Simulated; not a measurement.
## Molecular dynamics of Cu$_{16}$H$_{2}$S

Input:

```yaml
accuracy: low
crystal:
  lattice:
    - [7.22, 0.0, 0.0]
    - [0.0, 5.105311, 0.0]
    - [0.0, 0.0, 17.828983]
  atoms:
    - { symbol: Cu, position: [0.25, 0.25, 0.0560884] }
    - { symbol: Cu, position: [0.75, 0.25, 0.0560884] }
    - { symbol: Cu, position: [0.25, 0.75, 0.0560884] }
    - { symbol: Cu, position: [0.75, 0.75, 0.0560884] }
    - { symbol: Cu, position: [0.0, 0.0, 0.1276757] }
    - { symbol: Cu, position: [0.5, 0.0, 0.1276757] }
    - { symbol: Cu, position: [0.0, 0.5, 0.1276757] }
    - { symbol: Cu, position: [0.5, 0.5, 0.1276757] }
    - { symbol: Cu, position: [0.25, 0.25, 0.1992629] }
    - { symbol: Cu, position: [0.75, 0.25, 0.1992629] }
    - { symbol: Cu, position: [0.25, 0.75, 0.1992629] }
    - { symbol: Cu, position: [0.75, 0.75, 0.1992629] }
    - { symbol: Cu, position: [0.0, 0.0, 0.2708502] }
    - { symbol: Cu, position: [0.5, 0.0, 0.2708502] }
    - { symbol: Cu, position: [0.0, 0.5, 0.2708502] }
    - { symbol: Cu, position: [0.5, 0.5, 0.2708502] }
    - { symbol: S, position: [0.9150696, 0.2769233, 0.5172198] }
    - { symbol: H, position: [0.7484583, 0.1689518, 0.5284375] }
    - { symbol: H, position: [1.0036594, 0.050031, 0.5284375] }
basis:
  ecutwfc: 420.0
kpoints:
  mp_grid: { grid: [2, 2, 1] }
hamiltonian:
  xc: pbesol
scf:
  occupations: { method: fermi_dirac, width: 0.1 }
  lower_state_search: "off"
md:
  timestep: 0.5
  n_steps: 500
  ensemble: nve
  initial_velocities: zero
  seed: 385632
  initial_site_velocities:
    - { site: 16, velocity: [0.00728, 0.0, -0.020001] }
    - { site: 17, velocity: [0.00728, 0.0, -0.020001] }
    - { site: 18, velocity: [0.00728, 0.0, -0.020001] }
  constraints: [{ sites: [0, 1, 2, 3] }]
```

Launched with:

```bash
$ dft run input.yaml --threads 4 --pin off --max-ram 10240MiB --backend cpu --events-out ev --progress --plain --runs-dir out
```

It starts from an unrelaxed structure (largest force component 0.63 eV/Å).

Output, in part (step lines):

```
md step     0: t =     0.00 fs  T =   412.6 K  F+E_penalty+E_count = -106327.06181384 eV  E_kin = 0.800004 eV  conserved = -106326.26180952 eV  (12 SCF iters)
md step     1: t =     0.50 fs  T =   413.1 K  F+E_penalty+E_count = -106327.06271200 eV  E_kin = 0.800896 eV  conserved = -106326.26181562 eV  (6 SCF iters)
md step     2: t =     1.00 fs  T =   413.9 K  F+E_penalty+E_count = -106327.06437997 eV  E_kin = 0.802548 eV  conserved = -106326.26183220 eV  (7 SCF iters)
md step     3: t =     1.50 fs  T =   415.0 K  F+E_penalty+E_count = -106327.06656120 eV  E_kin = 0.804707 eV  conserved = -106326.26185461 eV  (7 SCF iters)
md step     4: t =     2.00 fs  T =   416.2 K  F+E_penalty+E_count = -106327.06890575 eV  E_kin = 0.807029 eV  conserved = -106326.26187704 eV  (7 SCF iters)
md step     5: t =     2.50 fs  T =   417.3 K  F+E_penalty+E_count = -106327.07106210 eV  E_kin = 0.809168 eV  conserved = -106326.26189382 eV  (4 SCF iters)
md step     6: t =     3.00 fs  T =   418.2 K  F+E_penalty+E_count = -106327.07276447 eV  E_kin = 0.810863 eV  conserved = -106326.26190108 eV  (2 SCF iters)
md step     7: t =     3.50 fs  T =   418.8 K  F+E_penalty+E_count = -106327.07389302 eV  E_kin = 0.811995 eV  conserved = -106326.26189771 eV  (3 SCF iters)
[... lines left out ...]
md step   500: t =   250.00 fs  T =   714.3 K  F+E_penalty+E_count = -106327.64845852 eV  E_kin = 1.384998 eV  conserved = -106326.26346072 eV  (11 SCF iters)
```

The steps, from the saved trajectory:

```csv
time (fs),T (K),potential energy less start (eV),conserved less start (meV/atom)
0,413,0.000,0.00
8,425,-0.025,0.00
16,449,-0.071,0.00
24,481,-0.132,0.00
32,517,-0.203,0.00
40,558,-0.282,0.00
48,595,-0.353,-0.01
56,623,-0.409,0.00
64,649,-0.459,0.00
72,673,-0.505,0.00
80,697,-0.552,-0.01
88,721,-0.599,0.00
96,755,-0.665,0.00
104,804,-0.760,0.00
112,860,-0.868,-0.01
120,878,-0.902,-0.01
128,791,-0.733,-0.01
136,649,-0.458,0.00
144,596,-0.355,-0.01
152,670,-0.499,-0.01
160,725,-0.605,-0.01
168,755,-0.664,0.01
176,547,-0.260,0.06
184,472,-0.115,0.01
192,585,-0.334,-0.02
200,387,0.051,0.07
208,717,-0.590,-0.05
216,605,-0.373,0.00
224,451,-0.073,0.04
232,441,-0.055,0.01
240,624,-0.411,-0.03
248,619,-0.402,-0.08
```

All steps were run. The conserved energy stayed within 0.13 meV per atom of its start (net change -0.087 meV per atom), so the integration is sound. A run of 0.25 ps of so small a system gives no equilibrium averages. Limits of this set-up: coarse k mesh, thin slab, slab without dipole correction, no dispersion correction for a molecule that may bind weakly, low accuracy level.

Mean squared displacements from the first frame to the last: Cu 0.09 Å², S 15.50 Å², H 21.88 Å².

Last frame:

```xyz
19
Lattice="7.2200 0.0000 0.0000 0.0000 5.1053 0.0000 0.0000 0.0000 17.8290" Properties=species:S:1:pos:R:3
Cu 1.805 1.276 1.000
Cu 5.415 1.276 1.000
Cu 1.805 3.829 1.000
Cu 5.415 3.829 1.000
Cu 0.022 -0.009 1.924
Cu 3.580 0.024 1.871
Cu 0.000 2.546 1.832
Cu 3.608 2.533 1.902
Cu 1.799 1.295 3.432
Cu 5.409 1.282 3.431
Cu 1.846 3.865 3.367
Cu 5.340 3.825 3.340
Cu 0.035 0.162 4.549
Cu 3.599 0.008 4.372
Cu 0.050 2.469 4.447
Cu 3.599 2.547 4.347
S 8.640 1.123 5.862
H 8.265 0.714 7.123
H 4.532 1.409 4.777
```

Run time: 40 min on 4 threads of Intel(R) Xeon(R) Platinum 8488C (Sapphire Rapids) (shared host), peak memory 2.6 GiB.
